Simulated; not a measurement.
## Correcting a cheap level on molecular compounds of Al

The vertical ionisation energy (cation less neutral) in eV of 6 molecular compounds of Al: x at MP2/def2-TZVPP, y at CCSD(T)/def2-TZVPP. Shapes, held fixed at every level: PBE0-D4/def2-TZVP. Flexible molecules stand in one conformer, not always the lowest. Programs: an electronic-structure code.

| molecule | x (eV) | y (eV) |
| --- | --- | --- |
| C3H9AlClFSi (SMILES C[Si](C)(C)[Al]([F])[Cl]) | 9.50 | 9.53 |
| AlH(NH2)Cl | 10.42 | 10.26 |
| C3H9AlO3 (SMILES C[O][Al]([O]C)[O]C) | 10.97 | 10.51 |
| C3H8AlFO (SMILES CC(C)[O][AlH][F]) | 11.23 | ? |
| C2HAlCl2 (SMILES C#[C][Al]([Cl])[Cl]) | 11.48 | 11.19 |
| AlClF2 (SMILES [F][Al]([F])[Cl]) | 12.85 | 12.73 |

Question: Fit y = c + s·x to the known rows and predict y for C3H8AlFO.

Answer: 
1. Means of the 5 rows: x = 11.0440, y = 10.844.
2. Σ(Δx)² = 6.2305, Σ(Δx·Δy) = 5.9749, so the slope is 5.9749/6.2305 = 0.95898.
3. Intercept: 10.844 − (0.95898) × 11.0440 = 0.253. The largest residual of the fit is 0.26.
4. C3H8AlFO: 0.253 + 0.95898 × 11.23 = 11.02 eV.

CCSD(T)/def2-TZVPP gives 10.72 eV, so the prediction is off by +0.30 eV, about the largest residual. Uncorrected, MP2/def2-TZVPP misses C3H8AlFO by +0.51 eV, and the other rows by 0.21 on average. The line removes about 40 % of this miss. Left out in turn, the other rows are missed by 0.28 eV on average, worse than no correction. Cations run unrestricted.

Timing: 6 timed runs behind this (CCSD(T)/def2-TZVPP single point; inputs of 4 to 16 atoms) needed 4.7 to 28 s of wall time each (median 15 s), on 2 to 4 threads of various AMD EPYC and Arm Neoverse processors (where recorded), plus one NVIDIA H100 GPU for 3 of the runs. Some hosts and some GPUs were shared, and the program was a development build.
